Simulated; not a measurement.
Reaction (cleavage of the Si–B bond): `C[SiH2]BO` + `[NH2][AlH2]` → `C[SiH2][NH][AlH2]` + `BO`

Calculated with an electronic-structure code (gas phase, PBE0-D4/def2-TZVP geometries, no zero-point term in ΔE). CBS: MP2 limit from def2 TZ/QZ plus the TZ coupled-cluster correction, frozen cores. This one scheme is used for every species. Functionals use def2-TZVPP. B3LYP here is the variant with VWN-RPA as its local correlation; programs differ in this. One conformer a species, not always the lowest.

```
             level  ΔE (kJ/mol)  difference from CCSD(T)/CBS
            PBE-D4        -65.7                         17.7
         r2SCAN-D4        -78.0                          5.4
          B3LYP-D4        -81.3                          2.1
           ωB97X-V        -79.3                          4.1
            B2PLYP        -83.8                         -0.4
              PBE0        -70.4                         13.0
             B3LYP        -77.4                          6.0
     HF/def2-TZVPP        -94.9                        -11.5
SCS-MP2/def2-QZVPP        -91.9                         -8.5
    CCSD/CBS(def2)        -84.2                         -0.8
       CCSD(T)/CBS        -83.4                            0
```

Largest T1 diagnostic among the species: 0.014.

From PBE to PBE0 (25 % exact exchange), in def2-TZVPP and without D4, ΔE moves by −7.1 kJ/mol. The D4 term adds −4.0 kJ/mol with B3LYP and −2.2 kJ/mol with PBE0; it sums over pairs of atoms, weighted by their polarisabilities, and B3LYP, whose exchange is more repulsive, gets the larger term. In def2-TZVPP, CCSD(T) changes the Hartree–Fock value by +11.4 kJ/mol (the triples alone add +0.8 kJ/mol) and MP2 changes it by +3.2 kJ/mol.

CCSD(T)/CBS has its own doubt, a few kJ/mol and more with outer-core shells, so smaller differences from it don't rank the levels.

Wall times of runs on species here (5 to 12 atoms): PBE-D4/def2-TZVPP single point (4 runs), 0.75 to 3.5 s each on 2 to 4 threads; r2SCAN-D4/def2-TZVPP single point (4 runs), 1.5 to 6.5 s each on 2 to 4 threads; MP2/def2-QZVPP single point (2 runs), 21 to 28 s each on 2 to 4 threads; CCSD(T)/def2-QZVPP single point (2 runs), 37 to 77 s each on 2 threads. The processor was Arm Neoverse V1 (where recorded). Some hosts were shared with other jobs. The program was a development build.
